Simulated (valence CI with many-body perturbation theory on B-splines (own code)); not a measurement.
Ra XVII: E2, M1 decay

Calculated by relativistic CI+MBPT: four valence electrons over a frozen Dirac-Fock core [Xe] 4f14, radial functions for each j: 7 s, 7 p, 8 d, 6 f, 4 g, 1 h, with the one-electron correlation potential Σ1, the two-electron term Σ2, the three-electron term Σ3, Breit, model QED; selected CI, second order for the rest, scaled by the run's own slope (own B-spline code, finite nucleus).

No measured spectrum was set against this ion. As an estimate, terms of the open shell hold to 2 to 4 % of their energy, and close levels can change places. Excitations out of the core, of the other parity, are not computed and may begin above about 65.9 eV (a cautious bound); beyond it only levels of the ground parity were kept, without lifetimes.

Lines 1 to 50 of 120 in falling wavelength, among levels below 531760 cm⁻¹, chosen from the decays that carry over 1 % of a level's rate. Wavelengths and rates use the calculated energies, so an error of 3000 cm⁻¹ moves a line at 5817 nm by 170 % and its rate by three times that or more. Electric multipoles are in the length gauge, E1 and E2 with the static RPA response of the core. S is in atomic units (e²a₀⁴ for E2 and M2, e²a₀⁶ for E3), for M1 in squared Bohr magnetons. Weak lines are less certain than strong ones. Lines between different terms over intervals too small for the method are left out, as are lines whose strength nearly cancels. Intervals below about 3000 cm⁻¹, as at the head of this list, are uncertain by tens of per cent.

Levels are named by their leading jj configuration (3d3/2^4 stands for four electrons in 3d with j = 3/2), which in mixed levels can hold well under half, so a name can repeat and another be missing. Letters in brackets count levels of one name in rising energy.

| λ vac (nm) | Upper | Lower | Type | A (s⁻¹) | S (a.u.) |
| --- | --- | --- | --- | --- | --- |
| 5817 | (5d3/2^3 5d5/2) J=4 | (5d3/2^3 5d5/2) J=2 | E2 | 1.14e-08 | 6.11e-02 |
| 2096 | (5d3/2^3 5d5/2) J=3 | (5d3/2^3 5d5/2) J=4 | M1 | 1.21e+00 | 2.90e+00 |
| 1768 | (5d3/2^2 5d5/2^2) J=6 | (5d3/2^2 5d5/2^2) J=5 | M1 | 1.47e+00 | 3.93e+00 |
| 1541 | (5d3/2^3 5d5/2) J=3 | (5d3/2^3 5d5/2) J=2 | M1 | 5.35e+00 | 5.08e+00 |
| 540.2 | (5d3/2^2 5d5/2^2) J=1 | (5d3/2^2 5d5/2^2) J=0 [a] | M1 | 8.49e+01 | 1.49e+00 |
| 538.2 | (5d3/2^3 5d5/2) J=2 | (5d3/2^3 5d5/2) J=1 | M1 | 1.67e+02 | 4.83e+00 |
| 504.6 | (5d3/2^2 5d5/2^2) J=4 [b] | (5d3/2^2 5d5/2^2) J=3 [a] | M1 | 6.36e+01 | 2.73e+00 |
| 467.0 | (5d3/2^2 5d5/2^2) J=2 [d] | (5d3/2^2 5d5/2^2) J=2 [c] | M1 | 6.62e+01 | 1.25e+00 |
| 449.6 | (5d3/2^2 5d5/2^2) J=4 [b] | (5d3/2^2 5d5/2^2) J=4 [a] | M1 | 1.15e+01 | 3.48e-01 |
| 433.1 | (5d3/2 5d5/2^3) J=3 [c] | (5d3/2 5d5/2^3) J=2 [a] | M1 | 9.30e+01 | 1.96e+00 |
| 421.4 | (5d3/2^2 5d5/2^2) J=2 [b] | (5d3/2^2 5d5/2^2) J=2 [a] | M1 | 8.55e+01 | 1.19e+00 |
| 420.8 | (5d3/2^2 5d5/2^2) J=4 [c] | (5d3/2^2 5d5/2^2) J=3 [b] | M1 | 4.54e+01 | 1.13e+00 |
| 413.8 | (5d3/2 5d5/2^3) J=3 [b] | (5d3/2 5d5/2^3) J=3 [a] | M1 | 6.89e+01 | 1.27e+00 |
| 360.1 | (5d3/2 5d5/2^3) J=1 [b] | (5d3/2 5d5/2^3) J=0 | M1 | 1.37e+02 | 7.12e-01 |
| 288.3 | (5d3/2^2 5d5/2^2) J=0 [b] | (5d3/2 5d5/2^3) J=1 [a] | M1 | 2.24e+02 | 1.99e-01 |
| 280.3 | (5d3/2^2 5d5/2^2) J=4 [c] | (5d3/2^2 5d5/2^2) J=5 | M1 | 7.09e+01 | 5.21e-01 |
| 272.3 | (5d3/2 5d5/2^3) J=1 [b] | (5d3/2 5d5/2^3) J=1 [a] | M1 | 9.19e+01 | 2.06e-01 |
| 270.6 | (5d3/2^2 5d5/2^2) J=4 [a] | (5d3/2^3 5d5/2) J=3 | M1 | 2.77e+02 | 1.83e+00 |
| 258.8 | (5d3/2 5d5/2^3) J=3 [a] | (5d3/2^2 5d5/2^2) J=4 [b] | M1 | 2.02e+02 | 9.08e-01 |
| 254.0 | (5d3/2^2 5d5/2^2) J=3 [a] | (5d3/2^3 5d5/2) J=3 | M1 | 1.34e+03 | 5.70e+00 |
| 252.1 | (5d3/2 5d5/2^3) J=2 [a] | (5d3/2^2 5d5/2^2) J=2 [c] | M1 | 3.25e+02 | 9.65e-01 |
| 248.0 | (5d3/2^2 5d5/2^2) J=2 [d] | (5d3/2^2 5d5/2^2) J=2 [b] | M1 | 1.37e+02 | 3.89e-01 |
| 242.6 | (5d3/2 5d5/2^3) J=1 [b] | (5d3/2^2 5d5/2^2) J=2 [d] | M1 | 8.79e+02 | 1.39e+00 |
| 241.8 | (5d3/2 5d5/2^3) J=3 [c] | (5d3/2^2 5d5/2^2) J=2 [d] | M1 | 1.43e+02 | 5.27e-01 |
| 239.7 | (5d3/2^2 5d5/2^2) J=4 [a] | (5d3/2^3 5d5/2) J=4 | M1 | 1.96e+03 | 9.00e+00 |
| 239.5 | (5d3/2^2 5d5/2^2) J=2 [d] | (5d3/2^2 5d5/2^2) J=3 [b] | M1 | 8.04e+01 | 2.05e-01 |
| 236.9 | (5d3/2^3 5d5/2) J=1 | (5d3/2^4) J=0 | M1 | 2.12e+03 | 3.13e+00 |
| 234.7 | (5d3/2 5d5/2^3) J=3 [b] | (5d3/2^2 5d5/2^2) J=2 [c] | M1 | 6.41e+01 | 2.15e-01 |
| 234.6 | (5d3/2^2 5d5/2^2) J=2 [c] | (5d3/2^2 5d5/2^2) J=2 [a] | M1 | 1.72e+02 | 4.12e-01 |
| 233.1 | (5d3/2 5d5/2^3) J=3 [c] | (5d3/2 5d5/2^3) J=4 [a] | M1 | 3.05e+02 | 1.00e+00 |
| 231.2 | (5d3/2^2 5d5/2^2) J=2 [a] | (5d3/2^3 5d5/2) J=2 | M1 | 8.61e+02 | 1.97e+00 |
| 230.2 | (5d3/2^2 5d5/2^2) J=4 [c] | (5d3/2^2 5d5/2^2) J=3 [a] | M1 | 9.16e+01 | 3.73e-01 |
| 223.2 | (5d3/2 5d5/2^3) J=1 [a] | (5d3/2^2 5d5/2^2) J=2 [b] | M1 | 3.81e+02 | 4.71e-01 |
| 218.0 | (5d3/2^2 5d5/2^2) J=3 [a] | (5d3/2^3 5d5/2) J=2 | M1 | 1.09e+03 | 2.92e+00 |
| 218.0 | (5d3/2^2 5d5/2^2) J=4 [c] | (5d3/2^2 5d5/2^2) J=4 [a] | M1 | 1.06e+03 | 3.66e+00 |
| 211.3 | (5d3/2 5d5/2^3) J=5 | (5d3/2^2 5d5/2^2) J=4 [b] | M1 | 1.20e+03 | 4.63e+00 |
| 204.6 | (5d3/2 5d5/2^3) J=2 [b] | (5d3/2^2 5d5/2^2) J=2 [d] | M1 | 1.49e+02 | 2.37e-01 |
| 192.9 | (5d3/2 5d5/2^3) J=2 [b] | (5d3/2 5d5/2^3) J=3 [a] | M1 | 3.76e+02 | 5.01e-01 |
| 192.6 | (5d3/2^2 5d5/2^2) J=5 | (5d3/2^3 5d5/2) J=4 | M1 | 1.30e+03 | 3.78e+00 |
| 191.9 | (5d3/2 5d5/2^3) J=4 [a] | (5d3/2^2 5d5/2^2) J=5 | M1 | 2.48e+02 | 5.84e-01 |
| 186.1 | (5d3/2 5d5/2^3) J=5 | (5d3/2^2 5d5/2^2) J=6 | M1 | 6.72e+02 | 1.77e+00 |
| 184.4 | (5d3/2 5d5/2^3) J=1 [a] | (5d3/2^2 5d5/2^2) J=1 | M1 | 1.77e+03 | 1.23e+00 |
| 178.1 | (5d3/2 5d5/2^3) J=6 | (5d3/2^2 5d5/2^2) J=6 | M1 | 1.39e+03 | 3.79e+00 |
| 173.8 | (5d3/2^2 5d5/2^2) J=1 | (5d3/2^3 5d5/2) J=2 | M1 | 3.13e+03 | 1.83e+00 |
| 173.7 | (5d3/2^2 5d5/2^2) J=6 | (5d3/2^3 5d5/2) J=4 | E2 | 5.59e-01 | 1.03e-01 |
| 173.5 | (5d3/2^2 5d5/2^2) J=0 [a] | (5d3/2^3 5d5/2) J=1 | M1 | 7.64e+03 | 1.48e+00 |
| 171.0 | (5d3/2 5d5/2^3) J=3 [a] | (5d3/2^2 5d5/2^2) J=3 [a] | M1 | 2.75e+03 | 3.57e+00 |
| 170.7 | (5d3/2 5d5/2^3) J=2 [a] | (5d3/2^2 5d5/2^2) J=2 [b] | M1 | 1.31e+03 | 1.20e+00 |
| 169.3 | (5d3/2^2 5d5/2^2) J=3 [b] | (5d3/2^3 5d5/2) J=3 | M1 | 2.72e+02 | 3.43e-01 |
| 168.9 | (5d3/2^2 5d5/2^2) J=4 [b] | (5d3/2^3 5d5/2) J=3 | M1 | 5.01e+02 | 8.05e-01 |

Run time: the run behind this took 6 min of wall time on one thread of Intel Xeon at 2.3 GHz. The host was shared, so the time is rough.
